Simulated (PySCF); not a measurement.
This PySCF input asks for the NMR shieldings of SMILES N#C[CH2][Ge@@H]1[CH2]CS[CH2]1, C5H9GeNS; the geometry comes from GFN2-xTB.

```python
import basis_set_exchange as bse
import numpy as np
from pyscf import gto, dft
from pyscf.prop import nmr

atoms = """
N    -1.706996   -1.800337    1.589842
C    -1.924667   -1.141738    0.679451
C    -2.119360   -0.296644   -0.454402
Ge   -0.369924    0.643265   -0.810201
C     1.157766   -0.633020   -0.916070
C     1.833502   -0.564283    0.444085
S     2.009152    1.173854    0.966542
C     0.250773    1.613806    0.812524
H    -2.907807    0.426709   -0.246855
H    -2.404554   -0.897231   -1.317930
H    -0.537122    1.535281   -2.027268
H     0.841613   -1.654721   -1.126421
H     1.856876   -0.326383   -1.694614
H     1.245373   -1.078960    1.205664
H     2.841548   -0.975532    0.430153
H     0.198497    2.696831    0.741367
H    -0.271668    1.291135    1.714225
"""
names = dict.fromkeys(["N", "C", "Ge", "S", "H"], "pcSseg-1")
basis = {el: gto.basis.parse(bse.get_basis(n, elements=[el], fmt="nwchem")) for el, n in names.items()}
mol = gto.M(atom=atoms, basis=basis, charge=0, verbose=0)
mf = dft.RKS(mol, xc="PBE0")
mf.grids.level = 2
mf.grids.alignment = dft.numint.BLKSIZE   # the property module wants whole blocks of grid points
mf.conv_tol = 1e-9
mf.kernel()

calc = nmr.RKS(mf)   # GIAO
C = mf.mo_coeff
Co = C[:, mf.mo_occ > 0]
resp = mf.gen_response(singlet=True, hermi=2)
def vind(x):   # induced exchange potential for any number of trial vectors
    d = np.einsum("pi,xij,qj->xpq", C, 2 * x.reshape(-1, C.shape[1], Co.shape[1]), Co, optimize=True)
    return np.einsum("xpq,pi,qj->xij", resp(d - d.transpose(0, 2, 1)), C, Co, optimize=True).ravel()
mo1, _ = nmr.rhf.solve_mo1(calc, with_cphf=vind)
sigma = calc.kernel(mo1)
for i, s in enumerate(sigma):   # ppm
    print("%2d %-2s %9.2f" % (i, mol.atom_pure_symbol(i), np.trace(s) / 3))
```

**Question.** What does it print?

**Answer.** 
```
 0 N     -28.83
 1 C      63.46
 2 C     186.63
 3 Ge   1347.90
 4 C     165.50
 5 C     146.65
 6 S     483.89
 7 C     168.65
 8 H      30.06
 9 H      29.98
10 H      26.76
11 H      29.90
12 H      30.41
13 H      28.75
14 H      28.85
15 H      29.49
16 H      29.20
```

These numbers come from an equivalent density-fitted implementation of the same equations, which agrees with the script to about 0.01 ppm for H and up to a few tenths of a ppm for heavy atoms, so last digits may differ.

Relativistic effects, spin–orbit coupling among them, are left out; they matter for Ge and for the light atoms bonded to it.

Size and cost of the density-fitted run: 212 basis functions, 54 s wall time on 1 thread of an Arm Neoverse V1, shared host; peak memory 0.87 GiB.
